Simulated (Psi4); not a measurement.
Psi4 was given this input:
```
memory 2 GB

molecule mol {
0 2
C    -1.850354    1.560095    0.145925
C    -1.576691    0.115047   -0.066427
C    -2.073252   -0.862831    0.936303
C    -0.471039   -0.271252   -0.938565
Ge    1.359255   -0.139681   -0.067682
H    -2.852482    1.716419    0.541982
H    -1.746558    2.118495   -0.784131
H    -1.140531    1.992708    0.866016
H    -1.396444   -0.916524    1.801451
H    -2.131281   -1.864375    0.510567
H    -3.056540   -0.579544    1.308024
H    -0.563520   -1.308785   -1.266219
H    -0.416993    0.367017   -1.823029
H     1.547154   -1.447446    1.752941
H     2.473990   -0.541917   -0.991234
H     1.677700    1.251448    0.392903
}

set {
  basis sto-3g
  reference uhf
  stability_analysis check
  scf_type pk
}

energy('scf')
print_variables()
```

Q: Give the <S^2> at the level HF/STO-3G (Psi4).

A: 1.202

Q: Give the dipole moment at the level HF/STO-3G.

A: 0.38 D

Q: What is the computed number of basis functions (HF/STO-3G)?

A: 49

Q: Predict the nuclear repulsion energy from HF/STO-3G.

A: 341.4740 Eh

Q: What total energy does HF/STO-3G give?

A: -2207.645266 Ha

These values belong to the state on which the SCF converged, which isn't shown to be the lowest.
